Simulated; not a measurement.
Results of a calculation; reference values are marked as such.
Neutral moscovium, 115 electrons, occupied as [Rn] 5f14 6d10 7s2 7p3 (a chosen configuration; the ground configuration is not known).

Level of theory: scalar-relativistic Kohn-Sham, LDA (Slater exchange, Perdew-Wang correlation), spin-polarised, spherical densities, finite nucleus; open shells are filled with parallel spins first (spin-orbit coupling, left out, can overturn this in heavy ions); Fermi nuclear charge, rms radius 6.1 fm (estimated from 0.836 A^(1/3) + 0.57 fm) (a radial shooting solver on a logarithmic mesh with Libxc functionals).

Energy parts (hartree):
total: -50402.6224
kinetic: 68361.5671
electron-nucleus: -135822.0495
Hartree: 17752.9198
exchange-correlation: -695.0599

Orbitals (lengths in bohr, moments of r in powers of bohr; r(90%) holds 90 % of the orbital's charge):
[
 {"orbital": "1s up", "occ.": "1", "eigenvalue (hartree)": "-7596.179", "r(90%)": "0.0179", "<r^4>": "5.229e-08"},
 {"orbital": "1s down", "occ.": "1", "eigenvalue (hartree)": "-7596.178", "r(90%)": "0.0179", "<r^4>": "5.229e-08"},
 {"orbital": "2s up", "occ.": "1", "eigenvalue (hartree)": "-1567.820", "r(90%)": "0.0621", "<r^4>": "6.235e-06"},
 {"orbital": "2s down", "occ.": "1", "eigenvalue (hartree)": "-1567.819", "r(90%)": "0.0621", "<r^4>": "6.235e-06"},
 {"orbital": "2p up", "occ.": "3", "eigenvalue (hartree)": "-1154.420", "r(90%)": "0.0662", "<r^4>": "8.054e-06"},
 {"orbital": "2p down", "occ.": "3", "eigenvalue (hartree)": "-1154.419", "r(90%)": "0.0662", "<r^4>": "8.054e-06"},
 {"orbital": "3s up", "occ.": "1", "eigenvalue (hartree)": "-423.1635", "r(90%)": "0.152", "<r^4>": "0.0002238"},
 {"orbital": "3s down", "occ.": "1", "eigenvalue (hartree)": "-423.1631", "r(90%)": "0.152", "<r^4>": "0.0002238"},
 {"orbital": "3p up", "occ.": "3", "eigenvalue (hartree)": "-313.3292", "r(90%)": "0.170", "<r^4>": "0.0003487"},
 {"orbital": "3p down", "occ.": "3", "eigenvalue (hartree)": "-313.3287", "r(90%)": "0.170", "<r^4>": "0.0003487"},
 {"orbital": "3d up", "occ.": "5", "eigenvalue (hartree)": "-250.3268", "r(90%)": "0.162", "<r^4>": "0.0002846"},
 {"orbital": "3d down", "occ.": "5", "eigenvalue (hartree)": "-250.3264", "r(90%)": "0.162", "<r^4>": "0.0002846"},
 {"orbital": "4s up", "occ.": "1", "eigenvalue (hartree)": "-122.6711", "r(90%)": "0.313", "<r^4>": "0.004161"},
 {"orbital": "4s down", "occ.": "1", "eigenvalue (hartree)": "-122.6705", "r(90%)": "0.313", "<r^4>": "0.004160"},
 {"orbital": "4p up", "occ.": "3", "eigenvalue (hartree)": "-87.17705", "r(90%)": "0.357", "<r^4>": "0.007033"},
 {"orbital": "4p down", "occ.": "3", "eigenvalue (hartree)": "-87.17640", "r(90%)": "0.357", "<r^4>": "0.007033"},
 {"orbital": "4d up", "occ.": "5", "eigenvalue (hartree)": "-63.25543", "r(90%)": "0.377", "<r^4>": "0.008577"},
 {"orbital": "4d down", "occ.": "5", "eigenvalue (hartree)": "-63.25477", "r(90%)": "0.377", "<r^4>": "0.008576"},
 {"orbital": "4f up", "occ.": "7", "eigenvalue (hartree)": "-41.54074", "r(90%)": "0.368", "<r^4>": "0.007650"},
 {"orbital": "4f down", "occ.": "7", "eigenvalue (hartree)": "-41.54011", "r(90%)": "0.368", "<r^4>": "0.007650"},
 {"orbital": "5s up", "occ.": "1", "eigenvalue (hartree)": "-32.85540", "r(90%)": "0.603", "<r^4>": "0.05864"},
 {"orbital": "5s down", "occ.": "1", "eigenvalue (hartree)": "-32.85431", "r(90%)": "0.603", "<r^4>": "0.05864"},
 {"orbital": "5p up", "occ.": "3", "eigenvalue (hartree)": "-20.91824", "r(90%)": "0.707", "<r^4>": "0.1106"},
 {"orbital": "5p down", "occ.": "3", "eigenvalue (hartree)": "-20.91710", "r(90%)": "0.707", "<r^4>": "0.1106"},
 {"orbital": "5d up", "occ.": "5", "eigenvalue (hartree)": "-12.10461", "r(90%)": "0.808", "<r^4>": "0.1862"},
 {"orbital": "5d down", "occ.": "5", "eigenvalue (hartree)": "-12.10320", "r(90%)": "0.808", "<r^4>": "0.1862"},
 {"orbital": "5f up", "occ.": "7", "eigenvalue (hartree)": "-4.11134", "r(90%)": "0.981", "<r^4>": "0.4021"},
 {"orbital": "5f down", "occ.": "7", "eigenvalue (hartree)": "-4.10949", "r(90%)": "0.981", "<r^4>": "0.4018"},
 {"orbital": "6s up", "occ.": "1", "eigenvalue (hartree)": "-6.49597", "r(90%)": "1.21", "<r^4>": "0.9459"},
 {"orbital": "6s down", "occ.": "1", "eigenvalue (hartree)": "-6.49318", "r(90%)": "1.21", "<r^4>": "0.9456"},
 {"orbital": "6p up", "occ.": "3", "eigenvalue (hartree)": "-3.16057", "r(90%)": "1.53", "<r^4>": "2.404"},
 {"orbital": "6p down", "occ.": "3", "eigenvalue (hartree)": "-3.15727", "r(90%)": "1.52", "<r^4>": "2.391"},
 {"orbital": "6d up", "occ.": "5", "eigenvalue (hartree)": "-0.80397", "r(90%)": "2.19", "<r^4>": "10.17"},
 {"orbital": "6d down", "occ.": "5", "eigenvalue (hartree)": "-0.79148", "r(90%)": "2.16", "<r^4>": "9.619"},
 {"orbital": "7s up", "occ.": "1", "eigenvalue (hartree)": "-0.69686", "r(90%)": "2.98", "<r^4>": "34.54"},
 {"orbital": "7s down", "occ.": "1", "eigenvalue (hartree)": "-0.66236", "r(90%)": "2.94", "<r^4>": "32.75"},
 {"orbital": "7p up", "occ.": "3", "eigenvalue (hartree)": "-0.18051", "r(90%)": "4.83", "<r^4>": "236.0"},
 {"orbital": "7p down", "occ.": "0", "eigenvalue (hartree)": "-0.12948", "r(90%)": "5.09", "<r^4>": "294.3"}
]

The highest occupied level is 7p up at -4.912 eV. The electron density at the nucleus is 5.357e+07 e/bohr^3 (large components only). The density falls to 0.001 e/bohr^3 at r = 4.89 bohr. The spin density at the nucleus is -142.1 e/bohr^3 (1s -4.2, 2s 1.7, 3s 0.8, 4s 0.0, 5s 0.2, 6s -0.4, 7s -140.2). Summed over all electrons, <r^2> = 94.58 bohr^2, which gives a Langevin (diamagnetic) susceptibility term of -74.9 x 10^-6 cm^3/mol.

Run on one thread of a shared host, so times are rough (Arm Neoverse V2): 0.36 s of CPU time, 0.36 s wall, 13 iterations on 2440 mesh points.
